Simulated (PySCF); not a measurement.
## Electric field gradients and quadrupole coupling constants

Species: RuCp(CO)2(CH2Ph), C14H12O2Ru (singlet state).
Structure used (PBE0-D3(BJ)/def2-SVP), in Å, numbered top down from 1:
```xyz
29
C14H12O2Ru angstrom
Ru     0.0949    0.7487    1.2409
C     -0.2686    1.9610    3.1244
C      0.8373    1.1063    3.3494
C      0.3827   -0.2524    3.2481
C     -1.0126   -0.2169    2.9757
C     -1.4214    1.1387    2.8811
H     -0.2525    3.0494    3.1437
H      1.8559    1.4229    3.5687
H      0.9860   -1.1452    3.4014
H     -1.6544   -1.0843    2.8288
H     -2.4345    1.4920    2.6972
C      1.7409    0.5428    0.4156
O      2.7882    0.4345   -0.0416
C     -0.4401    1.9692   -0.0435
O     -0.7872    2.7604   -0.7998
C     -0.7061   -0.8294    0.0270
C     -0.2737   -0.9007   -1.3946
C     -0.9713   -0.2212   -2.4054
C     -0.5538   -0.2736   -3.7328
C      0.5740   -1.0128   -4.0872
C      1.2734   -1.7035   -3.0978
C      0.8529   -1.6484   -1.7722
H     -1.7988   -0.7137    0.0864
H     -0.4238   -1.7532    0.5534
H     -1.8590    0.3612   -2.1427
H     -1.1168    0.2670   -4.4980
H      0.9036   -1.0538   -5.1280
H      2.1553   -2.2927   -3.3621
H      1.4102   -2.1946   -1.0056
```

Field gradients from the PBE0/pcSseg-1 (def2-TZVP on Ru) density (PySCF, non-relativistic but for the core potentials past Kr), principal values in atomic units, ordered |Vxx| ≤ |Vyy| ≤ |Vzz|:

| atom | Vxx | Vyy | Vzz |
| --- | --- | --- | --- |
| O13 | -0.0864 | -0.0980 | 0.1844 |
| O15 | -0.0837 | -0.0937 | 0.1774 |

Find the asymmetry η = (Vxx − Vyy)/Vzz and the couplings χ = eQV/h (234.96 MHz × Q in barn × V in au), with Q(17O) = −0.0256 b.

```
atom         environment  nucleus     η  χzz (MHz)  χxx (MHz)  χyy (MHz)
 O13  oxygen bonded to C      17O  0.06     -1.109      0.520      0.589
 O15  oxygen bonded to C      17O  0.06     -1.067      0.504      0.564
```

What is Vzz at O15 in SI units (1 au = 9.71736 × 10²¹ V/m²)?

0.1774 au = 1.724 × 10²¹ V/m².

And the gradient at the other heavy atoms, for which no coupling is worked out here?

| atom | environment | Vzz (au) | η |
| --- | --- | --- | --- |
| C2 | carbon bonded to 2 C, Ru and H | 0.291 | 0.20 |
| C3 | carbon bonded to 2 C, Ru and H | 0.306 | 0.18 |
| C4 | carbon bonded to 2 C, Ru and H | 0.229 | 0.25 |
| C5 | carbon bonded to 2 C, Ru and H | 0.325 | 0.14 |
| C6 | carbon bonded to 2 C, Ru and H | 0.250 | 0.21 |
| C12 | carbon bonded to O and Ru | -0.705 | 0.13 |
| C14 | carbon bonded to O and Ru | -0.705 | 0.13 |
| C16 | carbon bonded to C, Ru and 2 H | 0.101 | 0.62 |
| C17 | carbon bonded to 3 C | 0.347 | 0.17 |
| C18 | carbon bonded to 2 C and H | 0.270 | 0.28 |
| C19 | carbon bonded to 2 C and H | 0.319 | 0.22 |
| C20 | carbon bonded to 2 C and H | 0.284 | 0.24 |
| C21 | carbon bonded to 2 C and H | 0.318 | 0.22 |
| C22 | carbon bonded to 2 C and H | 0.267 | 0.30 |

Were the hydrogens deuterons (Q(2H) = 0.00286 b), χzz would run from 199 kHz (H23 and H24) to 211 kHz (H9 and H11).

Geometry: PBE0-D3(BJ)/def2-SVP; no solvent, vibrations or thermal averaging. Atoms past krypton carry effective core potentials; spin–orbit coupling is left out. With a basis this small, the couplings can be 20 % off.

Timing: the PBE0/pcSseg-1 Ru:def2-TZVP NMR shielding run behind this (29 atoms in its input) took 2 min of wall time on 2 threads of Intel Xeon 6975P-C, with a peak memory of 3.3 GiB. The host was shared, so the time is rough.
